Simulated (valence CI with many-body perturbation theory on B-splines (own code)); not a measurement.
## Level structure of Fm XCVI

Level of theory: configuration interaction combined with many-body perturbation theory (CI+MBPT): three valence electrons over a frozen Dirac-Fock core [He], radial functions for each j: 11 s, 11 p, 9 d, 7 f, 5 g, 2 h, 1 i, with the one-electron correlation potential Σ1 (screened to all orders), the two-electron term Σ2, the three-electron term Σ3, Breit, model QED; selected single and double excitations, second order for the rest (own B-spline code, finite nucleus).

No measured spectrum was set against this ion. As an estimate, large intervals hold to a few tenths of a per cent, small ones and those within an open d or f shell to about a per cent.

Levels 46 to 90 of 96, with energies above the lowest level, (2s^2 2p1/2) J=1/2. "Leading %" is the weight of the configuration and term that name the level; weights of strongly mixed levels are sums over their largest components and can fall short. In the jj column 3d3/2^4 stands for four electrons in 3d with j = 3/2. Lifetimes count E1, E2, E3, M1 and M2 decay at the calculated energies, and are blank where another channel may lead or the interval is too uncertain; long ones can be off by a factor of two.

```
No.  Configuration  Term    J  E (× 10³ cm⁻¹)  Leading %  Lifetime                 Leading jj
 46         2s2p3s   ²P°  1/2          235120         89    484 as        2s 2p3/2 3s (100 %)
 47         2s2p3p    ²D  5/2          235160         44    492 as     2s 2p3/2 3p1/2 (100 %)
 48         2s2p3p    ⁴P  3/2          235190         45   1.24 fs     2s 2p3/2 3p1/2 (100 %)
 49         2s2p3s   ²P°  3/2          235240         82    889 as        2s 2p3/2 3s (100 %)
 50         2s2p3p    ²P  1/2          236270         45    422 as      2s 2p3/2 3p1/2 (99 %)
 51         2s2p3p    ²D  3/2          236280         60    635 as      2s 2p3/2 3p1/2 (99 %)
 52          2p²3s    ⁴P  3/2          237760         88   1.06 fs     2p1/2 2p3/2 3s (100 %)
 53          2p²3s    ²D  5/2          237880         66    965 as     2p1/2 2p3/2 3s (100 %)
 54          2p²3s    ²P  1/2          237890         66    544 as      2p1/2 2p3/2 3s (99 %)
 55          2p²3s    ²D  3/2          237980         64    570 as     2p1/2 2p3/2 3s (100 %)
 56          2p²3p   ⁴P°  1/2          238570         50    292 as  2p1/2 2p3/2 3p1/2 (100 %)
 57          2p²3p   ⁴D°  3/2          238600         53    292 as  2p1/2 2p3/2 3p1/2 (100 %)
 58          2p²3p   ²F°  5/2          238670         51    294 as  2p1/2 2p3/2 3p1/2 (100 %)
 59          2p²3p   ²P°  3/2          239420         44    298 as   2p1/2 2p3/2 3p1/2 (99 %)
 60          2s²4s    ²S  1/2          242550         98   1.11 fs             2s^2 4s (98 %)
 61          2s²4p   ²P°  1/2          243010         98   1.97 fs          2s^2 4p1/2 (98 %)
 62         2s2p4s   ⁴P°  1/2          245000         79   1.15 fs        2s 2p1/2 4s (100 %)
 63         2s2p4s   ⁴P°  3/2          245310         57   1.10 fs        2s 2p1/2 4s (100 %)
 64         2s2p4p    ⁴D  1/2          245390         68   1.07 fs     2s 2p1/2 4p1/2 (100 %)
 65         2s2p4s   ²P°  1/2          245420         89   1.21 fs        2s 2p1/2 4s (100 %)
 66         2s2p4p    ⁴D  3/2          245700         38    752 as     2s 2p1/2 4p1/2 (100 %)
 67         2s2p4p    ⁴P  1/2          245870         41   1.16 fs     2s 2p1/2 4p1/2 (100 %)
 68          2s²4p   ²P°  3/2          249150         98   4.90 fs          2s^2 4p3/2 (98 %)
 69          2p²4s    ⁴P  1/2          249230         44   1.18 fs          2p1/2^2 4s (98 %)
 70          2s²4d    ²D  3/2          249400         98    336 as          2s^2 4d3/2 (98 %)
 71          2p²4p   ²P°  1/2          249590         48    546 as       2p1/2^2 4p1/2 (98 %)
 72         2s2p3p    ⁴D  7/2          249730        100   16.7 fs     2s 2p3/2 3p3/2 (100 %)
 73         2s2p3p    ²P  3/2          249870         55    969 as     2s 2p3/2 3p3/2 (100 %)
 74         2s2p3p    ⁴P  5/2          250100         53    940 as     2s 2p3/2 3p3/2 (100 %)
 75         2s2p3p    ²S  1/2          250170         47    569 as     2s 2p3/2 3p3/2 (100 %)
 76         2s2p3d   ⁴D°  5/2          250560         43    155 as     2s 2p3/2 3d3/2 (100 %)
 77         2s2p3d   ²F°  7/2          250630         49    168 as      2s 2p3/2 3d3/2 (99 %)
 78         2s2p3d   ⁴D°  3/2          250650         43    141 as     2s 2p3/2 3d3/2 (100 %)
 79         2s2p3d   ⁴P°  1/2          250740         81    157 as     2s 2p3/2 3d3/2 (100 %)
 80          2s²4d    ²D  5/2          250860         96    539 as          2s^2 4d5/2 (96 %)
 81          2s²4f   ²F°  5/2          250920         92    726 as          2s^2 4f5/2 (92 %)
 82         2s2p3p    ²D  5/2          250950         69    636 as      2s 2p3/2 3p3/2 (98 %)
 83         2s2p3p    ²P  3/2          251190         56    996 as     2s 2p3/2 3p3/2 (100 %)
 84         2s2p3p    ²S  1/2          251250         58   2.84 fs     2s 2p3/2 3p3/2 (100 %)
 85         2s2p4p    ⁴P  3/2          251590         30   2.19 fs     2s 2p1/2 4p3/2 (100 %)
 86          2s²4f   ²F°  7/2          251640         98    853 as          2s^2 4f7/2 (98 %)
 87         2s2p3d   ²D°  3/2          251700         61    142 as      2s 2p3/2 3d3/2 (98 %)
 88         2s2p3d   ²F°  5/2          251790         62    165 as      2s 2p3/2 3d3/2 (93 %)
 89         2s2p4d   ⁴F°  3/2          251800         56    613 as      2s 2p1/2 4d3/2 (99 %)
 90         2s2p3d   ²P°  1/2          251860         72    135 as      2s 2p3/2 3d3/2 (99 %)
```

The calculation behind this took 2.3 min of wall time on one thread of Arm Neoverse V1. The host was shared with other jobs, which can slow a run.
